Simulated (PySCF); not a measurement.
PySCF was given this input:
```python
from pyscf import gto, scf, dft

mol = gto.M(
    atom='''
Cl   -1.181000   -1.204500   -1.102000
Si    0.000000    0.000000    0.000000
Cl   -0.787000    1.854300    0.044600
Cl    0.128800   -0.720300    1.877400
Cl    1.839200    0.070500   -0.820000
''',
    basis='sto-3g',
    charge=0,
    spin=2,
    verbose=4,
)

mf = dft.UKS(mol)
mf.xc = 'camb3lyp'
mf.grids.atom_grid = (99, 590)
mf.grids.prune = None
mf.kernel()
```

What is the computed total energy (CAMB3LYP/STO-3G in PySCF)?

-2106.7120 Eh

What is the computed Mulliken (on the basis functions themselves) charges in atom order (CAMB3LYP/STO-3G)?

Cl1 -0.18, Si2 0.85, Cl3 -0.18, Cl4 -0.25, Cl5 -0.25

Give the number of basis functions at the level CAMB3LYP/STO-3G.

45

What is the nuclear repulsion energy at this geometry?

528.8933 Eh

The input sets a triplet (`spin=2`), an excited state of SiCl4, whose ground state is a closed-shell singlet. The energy and charges belong to the triplet solution on which the SCF converged, which isn't shown to be the lowest triplet.
